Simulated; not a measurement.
An input meant for [Co(tn)2]2+ (C6H20CoN4²⁺) (charge 2, quartet).

```yaml
crystal:
  periodic: [false, false, false]
  atoms:
    - {symbol: Co, position_ang: [0.155151, -0.266848, -0.221315]}
    - {symbol: N, position_ang: [0.358661, -0.232257, 1.815619]}
    - {symbol: C, position_ang: [1.425716, 0.728585, 2.260869]}
    - {symbol: C, position_ang: [2.788513, 0.433200, 1.635095]}
    - {symbol: C, position_ang: [2.928991, 0.713436, 0.139401]}
    - {symbol: N, position_ang: [2.142501, -0.245371, -0.709888]}
    - {symbol: H, position_ang: [-0.519101, -0.004141, 2.312419]}
    - {symbol: H, position_ang: [0.606401, -1.172693, 2.170554]}
    - {symbol: H, position_ang: [1.086324, 1.752796, 1.998187]}
    - {symbol: H, position_ang: [1.507936, 0.695477, 3.367354]}
    - {symbol: H, position_ang: [3.533622, 1.067674, 2.158275]}
    - {symbol: H, position_ang: [3.102328, -0.610849, 1.865220]}
    - {symbol: H, position_ang: [3.999232, 0.664304, -0.151179]}
    - {symbol: H, position_ang: [2.580799, 1.739573, -0.102975]}
    - {symbol: H, position_ang: [2.550984, -1.189536, -0.591847]}
    - {symbol: H, position_ang: [2.317191, -0.023896, -1.704944]}
    - {symbol: N, position_ang: [-0.962519, 1.278935, -0.964658]}
    - {symbol: C, position_ang: [-2.437936, 1.027260, -0.823668]}
    - {symbol: C, position_ang: [-2.885471, -0.270114, -1.496448]}
    - {symbol: C, position_ang: [-2.431677, -1.573035, -0.839310]}
    - {symbol: N, position_ang: [-0.954129, -1.811754, -0.977147]}
    - {symbol: H, position_ang: [-0.740493, 2.191758, -0.532480]}
    - {symbol: H, position_ang: [-0.757019, 1.424297, -1.968862]}
    - {symbol: H, position_ang: [-2.673339, 1.008863, 0.261445]}
    - {symbol: H, position_ang: [-2.997114, 1.883561, -1.255222]}
    - {symbol: H, position_ang: [-3.995184, -0.272980, -1.496706]}
    - {symbol: H, position_ang: [-2.607547, -0.262753, -2.575418]}
    - {symbol: H, position_ang: [-2.982234, -2.427818, -1.284844]}
    - {symbol: H, position_ang: [-2.671430, -1.571242, 0.244888]}
    - {symbol: H, position_ang: [-0.742374, -1.948179, -1.981536]}
    - {symbol: H, position_ang: [-0.726782, -2.726243, -0.550858]}
basis:
  gaussian: {orbitals: aug-cc-pVDZ, fitting: {mean_field: def2-universal-jkfit}}
total_charge: 2
magnetization: {spin_polarized: true, initial_magnetization: 3}
hamiltonian: {xc: {name: HF}}
correlation: {active_space: {window: {electrons: 6, orbitals: 2}}}
output: {forces: true}
```

```sh
$ dft run in.yaml --threads 2 --pin off --events-out ev --progress --plain --max-ram 32768MiB --backend cuda --devices 0, --max-vram 18GiB
```

Predict how the program answers.

The input was rejected before any iteration.
```
Error: invalid value for `correlation.active_space`: it starts from restricted Hartree–Fock orbitals; set hamiltonian.xc: hf without magnetization.spin_polarized
```

Run time: the run behind this (31 atoms in its input) lasted 0.05 s of wall time on one NVIDIA H100 GPU, with 2 threads of AMD EPYC 7R13. The host and GPU were shared, so the time is rough. The program was a development build.
